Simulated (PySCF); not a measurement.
Isomers C₄H₅F₃O₃:

A. `InChI=1S/C4H5F3O3/c1-10-2(3(8)9)4(5,6)7/h2H,1H3,(H,8,9)/t2-/m1/s1`
B. `InChI=1S/C4H5F3O3/c5-4(6,7)3-9-1-8-2-10-3/h3H,1-2H2`
C. `O=C(O)CCOC(F)(F)F`
D. SMILES COC(=O)COC(F)(F)F

Spectrum 1. 13C{1H} NMR (computed): δ 128.9 (C), 99.4 (CH), 95.8 (CH2).

Spectrum 2. 13C{1H} NMR (computed): δ 173.9 (C), 131.3 (C), 68.2 (CH2), 54.9 (CH3).

Spectrum 3. 13C{1H} NMR (computed): δ 174.6 (C), 130.7 (C), 66.6 (CH2), 34.7 (CH2).

Spectrum 4. 13C{1H} NMR (computed): δ 167.7 (C), 132.7 (C), 87.7 (CH), 61.3 (CH3).

- PBE0/pcSseg-1 with gauge-including orbitals
- coordinates at the GFN2-xTB level
- run in PySCF
- gas phase, one computed conformer, equivalent nuclei averaged, non-relativistic

Scale: TMS for 13C (σ = 186.93 ppm) (reference shieldings calculated alike). Splittings of carbon signals by F and P are missing where no couplings were computed. Acid and N–H amide carbonyl carbons lie up to 10 ppm further downfield in solution (hydrogen bonding). Shifts are as computed. Against solution values, carbons near 30 ppm lie about +3 ppm off and those near 130 ppm about +5 ppm. Of 1211 compounds with measured shifts, 218 miss one by over three times the rms of a fit or turn the order of signals round; such compounds aren't used in these exercises.

Question: Which spectrum belongs to which compound?

Answer: 1–B, 2–D, 3–C, 4–A.

- Spectrum 1 (B): 3 13C signals; δC 128.9 is a CF3 carbon; δC 99.4 is an sp3 carbon bearing two oxygens.
- Spectrum 2 (D): 4 13C signals; δC 173.9 is an ester carbonyl carbon; δC 131.3 is a CF3 carbon.
- Spectrum 3 (C): 4 13C signals; δC 174.6 is a carboxylic acid carbon; δC 130.7 is a CF3 carbon.
- Spectrum 4 (A): 4 13C signals; δC 167.7 is a carboxylic acid carbon; δC 132.7 is a CF3 carbon.

Timing: 4 timed runs behind this (PBE0/pcSseg-1 NMR shielding; inputs of 15 atoms) took 27 to 84 s of wall time each, on one thread of various AMD EPYC, Arm Neoverse and Intel Xeon processors. The hosts were shared with other jobs, which can slow a run.
